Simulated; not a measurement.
Series: paddlewheels M2(formate)4. All species are isolated molecules in the gas phase. Each species was relaxed from one start; no search for lower structures was made at this level. Multiplicities of some members were assumed. In the def2 sets, heavy atoms carry core potentials.

The numbers are results of PBE0-D3(BJ)/def2-TZVP // r2SCAN-D4/def2-SVP run with an electronic-structure code, not measurements.

| species | HOMO–LUMO gap (eV) | LUMO (eV) | dipole moment (D) |
|---|---|---|---|
| WW, multiplicity 1 | 4.05 | -0.88 | 0.00 |
| MoW, multiplicity 1 (MoW(HCO2)4) | 3.92 | [?] | [?] |
| RhRh, multiplicity 1 (Rh2(HCO2)4) | 3.50 | -3.30 | 0.00 |
| CuCu, multiplicity 3 (Cu2(HCO2)4) | – | – | 0.00 |

What belongs in the gaps?


- MoW, multiplicity 1 (MoW(HCO2)4), LUMO (eV): -1.27
- MoW, multiplicity 1 (MoW(HCO2)4), dipole moment (D): 0.31
